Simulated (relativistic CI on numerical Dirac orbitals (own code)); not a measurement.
**Lv LXXX: computed level list**

Method of calculation: Dirac-Coulomb-Breit CI, separate exchange-only KLI orbitals for each configuration, a model potential for QED, unscaled Slater integrals (own radial code, finite nucleus).

Configurations in the expansion (outside the closed core [Ar] 3d10): 4s²4p⁶4d, 4s²4p⁶4f, 4s²4p⁵4d², 4s²4p⁵4d4f, 4s4p⁶4d², 4s4p⁶4d4f, 4s²4p⁶5s, 4s²4p⁶5p, 4p⁶4d³, 4p⁵4d⁴, 4p⁵4d³4f, 4s4p⁶4f², 4s4p⁵4f³, 4p⁶4f³. Double excitations out of closed p, d and f shells are left out; levels of such configurations are missing from the list, as are those of other unlisted configurations, and high levels can miss mixing partners.

The lowest level is 4s²4p⁶4d ²D3/2, with 100 % of that term; Hund's rules for 4s²4p⁶4d give ²D with J = 3/2, in agreement.

| No. | Configuration | Term | J | E (10³ cm⁻¹) | % | Next component (%) | jj configuration (%) |
| --- | --- | --- | --- | --- | --- | --- | --- |
| 1 | 4s²4p⁶4d | ²D | 3/2 | 0.0 | 100 |  | 4d3/2 (100) |
| 2 | 4s²4p⁶4d | ²D | 5/2 | 1571.6 | 100 |  | 4d5/2 (100) |
| 3 | 4s²4p⁵4d² | ⁴D° | 3/2 | 2557.6 | 33 | 27 ⁴F° | 4p3/2^3 4d3/2^2 (100) |
| 4 | 4s²4p⁵4d² | ⁴D° | 1/2 | 2600.8 | 75 | 22 ²P° | 4p3/2^3 4d3/2^2 (99) |
| 5 | 4s²4p⁵4d² | ⁴F° | 5/2 | 2618.0 | 31 | 25 ²D° | 4p3/2^3 4d3/2^2 (99) |
| 6 | 4s²4p⁵4d² | ²G° | 7/2 | 2627.6 | 35 | 28 ²F° | 4p3/2^3 4d3/2^2 (100) |
| 7 | 4s²4p⁵4d² | ²P° | 3/2 | 2772.1 | 37 | 17 ⁴P° | 4p3/2^3 4d3/2^2 (100) |
| 8 | 4s²4p⁵4d² | ⁴D° | 5/2 | 4080.1 | 46 | 20 ²F° | 4p3/2^3 4d3/2 4d5/2 (99) |
| 9 | 4s²4p⁵4d² | ⁴G° | 9/2 | 4123.0 | 69 | 21 ²G° | 4p3/2^3 4d3/2 4d5/2 (100) |
| 10 | 4s²4p⁵4d² | ⁴F° | 7/2 | 4143.3 | 43 | 29 ⁴D° | 4p3/2^3 4d3/2 4d5/2 (99) |
| 11 | 4s²4p⁵4d² | ⁴D° | 3/2 | 4177.7 | 47 | 33 ²D° | 4p3/2^3 4d3/2 4d5/2 (99) |
| 12 | 4s²4p⁵4d² | ⁴P° | 5/2 | 4181.5 | 36 | 33 ²F° | 4p3/2^3 4d3/2 4d5/2 (100) |
| 13 | 4s²4p⁵4d² | ²H° | 11/2 | 4192.0 | 77 | 23 ⁴G° | 4p3/2^3 4d3/2 4d5/2 (100) |
| 14 | 4s²4p⁵4d² | ²G° | 7/2 | 4202.1 | 45 | 30 ²F° | 4p3/2^3 4d3/2 4d5/2 (100) |
| 15 | 4s²4p⁵4d² | ²S° | 1/2 | 4238.7 | 37 | 29 ⁴P° | 4p3/2^3 4d3/2 4d5/2 (100) |
| 16 | 4s²4p⁵4d² | ²G° | 7/2 | 4278.7 | 35 | 32 ²F° | 4p3/2^3 4d3/2 4d5/2 (100) |
| 17 | 4s²4p⁵4d² | ⁴D° | 5/2 | 4282.2 | 47 | 39 ²D° | 4p3/2^3 4d3/2 4d5/2 (98) |
| 18 | 4s²4p⁵4d² | ⁴S° | 3/2 | 4308.2 | 39 | 27 ²D° | 4p3/2^3 4d3/2 4d5/2 (100) |
| 19 | 4s²4p⁵4d² | ²G° | 9/2 | 4314.8 | 66 | 21 ²H° | 4p3/2^3 4d3/2 4d5/2 (100) |
| 20 | 4s²4p⁵4d² | ²F° | 5/2 | 4350.6 | 45 | 41 4s²4p⁶4f ²F° | 4p3/2^3 4d3/2 4d5/2 (58) |
| 21 | 4s²4p⁵4d² | ²D° | 3/2 | 4518.8 | 48 | 23 ⁴F° | 4p3/2^3 4d3/2 4d5/2 (99) |
| 22 | 4s²4p⁵4d² | ²P° | 1/2 | 4586.7 | 74 | 20 ⁴D° | 4p3/2^3 4d3/2 4d5/2 (98) |
| 23 | 4s²4p⁶4f | ²F° | 5/2 | 4826.0 | 56 | 34 4s²4p⁵4d² ²F° | 4f5/2 (56) |
| 24 | 4s²4p⁶4f | ²F° | 7/2 | 5099.2 | 95 | 3 4s²4p⁵4d² ⁴D° | 4f7/2 (95) |
| 25 | 4s²4p⁵4d² | ⁴G° | 11/2 | 5686.6 | 77 | 23 ²H° | 4p3/2^3 4d5/2^2 (100) |
| 26 | 4s²4p⁵4d² | ²D° | 5/2 | 5735.7 | 53 | 18 ⁴P° | 4p3/2^3 4d5/2^2 (100) |
| 27 | 4s²4p⁵4d² | ⁴F° | 9/2 | 5761.1 | 53 | 41 ²G° | 4p3/2^3 4d5/2^2 (100) |
| 28 | 4s²4p⁵4d² | ²F° | 7/2 | 5797.4 | 49 | 42 ⁴D° | 4p3/2^3 4d5/2^2 (98) |
| 29 | 4s²4p⁵4d² | ²P° | 1/2 | 5826.5 | 60 | 26 ²S° | 4p3/2^3 4d5/2^2 (100) |
| 30 | 4s²4p⁵4d² | ²P° | 3/2 | 5976.0 | 54 | 23 ²D° | 4p3/2^3 4d5/2^2 (100) |

Energies count from the lowest computed level; ° marks odd parity. Filled j subshells are mostly left out of the jj labels.

The mean weight of the leading LS term, summed over parents, in these 30 levels is 55 %, and that of the leading jj configuration (from the same eigenvectors) 97 %, so jj coupling describes them better and the LS labels are nominal.

At this charge energies of transitions that change n are usually good to better than 1 %, and those within a shell (Δn = 0) to a few per cent.

LS names give the leading component of a level, which can be under half, so a name can repeat, a term be missing and a line seem to break the LS rules.

Cost: the calculation behind this took 1.2 s (wall time) on one thread of Intel Xeon 6975P-C (Granite Rapids). The host was shared, so the time is rough.
